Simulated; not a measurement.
Harmonic frequencies (cm⁻¹) at PBE0-D4/def2-TZVP from the program: 68, 110, 113, 141, 200, 229, 303, 415, 483, 495, 632, 638, 841, 868, 910, 913, 935, 937, 1163, 2216, 2229, 2232, 2597, 2688.

Q: Which molecule is it?
A. `C=N[SiH](N)Cl`
B. `B1NC[SiH2]1`
C. `B[Si](F)(F)[SiH3]`
D. `C1O[SiH2][SiH2]1`

A: C.

Wall times of runs on species here: PBE0-D4/def2-TZVP vibrational analysis (4 runs), 2.1 to 3.1 min each. They ran on 2 to 4 threads of Arm Neoverse V1 or Arm Neoverse V2. Shared hosts; development build.
